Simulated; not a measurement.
Sn(H)(F)2(OMe) (CH₄F₂OSn), SMILES [F][SnH]([O]C)[F].

Coordinates come from a B3LYP-D3(BJ)/def2-SVP optimisation. The structure was generated by enumeration; whether it is a known compound was not checked. The def2 effective core potentials stand for the cores of Sn; spin–orbit coupling is left out. Other conformers were not sampled.

Two levels are set side by side: PBE/def2-SVPD and CAM-B3LYP/def2-SVPD. Energy differences of separate SCF runs at the same geometry; the states with an electron removed or added have multiplicity 2 and 2. Differences are taken from unrounded values.

```tsv
quantity	PBE
vertical ionisation energy (eV)	10.59
vertical singlet–triplet gap (eV)	4.80
```

Q: These are the PBE values. What does CAM-B3LYP give? (Estimate from the structure and the level; the computed values follow.)

A: 
| quantity | CAM-B3LYP | PBE minus CAM-B3LYP |
|---|---|---|
| vertical ionisation energy (eV) | 10.96 | -0.37 |
| vertical singlet–triplet gap (eV) | 5.17 | -0.37 |
